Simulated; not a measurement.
Task: These are the eigenvalues of the occupied orbitals of an atom or ion with whole-number occupations (eV). Method: scalar-relativistic Kohn-Sham, PBE, spin-polarised, spherical densities, finite nucleus; Fermi nuclear charge, rms radius of each element as measured or else 0.836 A^(1/3) + 0.57 fm; computed with a radial shooting solver on a logarithmic mesh with Libxc functionals.

| orbital | eigenvalue |
|---|---|
| 1s up | -212008.2 |
| 1s down | -212008.2 |
| 2s up | -43974.84 |
| 2s down | -43974.78 |
| 2p up | -32126.99 |
| 2p down | -32126.91 |
| 3s up | -11906.16 |
| 3s down | -11906.12 |
| 3p up | -8762.157 |
| 3p down | -8762.116 |
| 3d up | -6996.911 |
| 3d down | -6996.854 |
| 4s up | -3479.059 |
| 4s down | -3478.988 |
| 4p up | -2463.650 |
| 4p down | -2463.587 |
| 4d up | -1793.279 |
| 4d down | -1793.206 |
| 4f up | -1190.121 |
| 4f down | -1190.051 |
| 5s up | -949.9492 |
| 5s down | -949.7980 |
| 5p up | -608.8520 |
| 5p down | -608.7191 |
| 5d up | -361.1124 |
| 5d down | -360.9740 |
| 6s up | -202.0351 |
| 6s down | -201.6072 |
| 5f up | -136.9484 |
| 5f down | -136.7415 |
| 6p up | -105.1766 |
| 6p down | -104.4950 |
| 6d up | -36.4046 |
| 6d down | -35.4577 |
| 7s up | -30.1602 |
| 7s down | -28.8795 |
| 7p up | -11.9378 |
| 7p down | -10.5438 |
| 6f up | -0.4677 |

Which element is it, and in what charge state? The configuration may be excited. Open shells, if any, are filled with parallel spins first.

Result: Z = 116, livermorium, charge 0: Lv in [Rn] 5f14 6d9 7s2 7p4 6f1. The list shows which subshells hold electrons but not how many an open one holds; the 1s level, -7791.2 hartree, gives Z - s = 124.8 by -(Z - s)^2/2, which with screening and relativity narrows Z to a few neighbours, and the depths of the outer levels then fix element, charge and occupations together.

Time and hardware: the calculation behind this took 0.91 s of wall time on one thread of Arm Neoverse N1. The host was shared, so the time is rough.
